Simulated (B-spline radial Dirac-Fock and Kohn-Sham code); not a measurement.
The computed values come from a radial B-spline solver: ΔSCF Dirac-Fock with Breit, self-energy and vacuum polarisation, finite nucleus, configuration average. Free neutral atoms.

Q: Order these X-ray lines by photon energy, lowest first.
A. Pb Lγ6
B. Sr Kβ2'
C. Cf Lγ3
D. Pb Lβ3
E. Es Lβ15
F. No Lα1

A: D (12795.8 eV), A (15178.5 eV), B (16085.7 eV), F (17105.5 eV), E (19349.6 eV), C (24722.7 eV).
